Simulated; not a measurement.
`CB(Cl)Cl` + HI → `ClB(Cl)I` + CH₄ at 298.15 K and 1 bar (ligand exchange at a B–C bond).

Calculated with an electronic-structure code (gas phase, PBE0-D4/def2-TZVP geometries, no zero-point term in ΔE). CCSD(T)/CBS is the MP2 limit (def2-TZVPP, def2-QZVPP) plus CCSD(T) − MP2 in def2-TZVPP, frozen cores. This one scheme is used for every species. Elements past krypton have def2 core potentials. For I outer-core shells are correlated without core-valence functions, which leaves a few kJ/mol of doubt a bond.

```
   species  CCSD(T)/CBS energy (Eh)  H − E (kJ/mol)  S (J/(mol·K))
`CB(Cl)Cl`               -984.30310           129.2          319.7
        HI               -298.03592            22.7          206.5
`ClB(Cl)I`              -1241.89456            32.7          318.8
       CH₄                -40.46206           127.4          186.2
```

H − E and S are ideal-gas, rigid-rotor, harmonic terms from PBE0-D4/def2-TZVP. 1 Eh = 2625.50 kJ/mol, R = 8.31446 J/(mol·K).

By hand: ΔE, ΔH, ΔS and ΔG.

ΔE = (-1241.89456) + (-40.46206) − (-984.30310) − (-298.03592) = -0.01760 Eh = -46.2 kJ/mol. Δ(H − E) = 32.7 + 127.4 − 129.2 − 22.7 = 8.2, so ΔH = -38.0 kJ/mol. ΔS = 318.8 + 186.2 − 319.7 − 206.5 = -21.2 J/(mol·K). ΔG = -38.0 − 298.15 × (-21.2)/1000 = -31.7 kJ/mol.

By hand: the equilibrium constant, and the temperature at which ΔG would vanish if ΔH and ΔS stayed fixed.

log₁₀ K = −ΔG/(RT ln 10) = 5.6. ΔG = 0 at ΔH/ΔS = 1792 K.

ΔH outweighs TΔS. A doubt of 5 kJ/mol in ΔE shifts log₁₀ K by 0.9 here. Modes under 60 cm⁻¹, often nearly free rotors, make the harmonic entropy too high. These are equilibria of isolated gas molecules and say nothing of rates. Largest T1 diagnostic: 0.011 (customary marks: 0.02 for closed shells, 0.045 for open ones).

Wall times of runs on species here (2 to 7 atoms): PBE0-D4/def2-TZVPP single point (4 runs), 0.25 to 2.8 s each; PBE0-D4/def2-TZVP relaxation (4 runs), 0.85 to 51 s each; CCSD(T)/def2-TZVPP single point (4 runs), 0.55 s to 2.8 min each; PBE0-D4/def2-TZVP vibrational analysis (4 runs), 1.7 s to 3.8 min each. They ran on 2 to 4 threads of Arm Neoverse V1 (where recorded). Some hosts were shared, so the times are rough. The program was a development build.
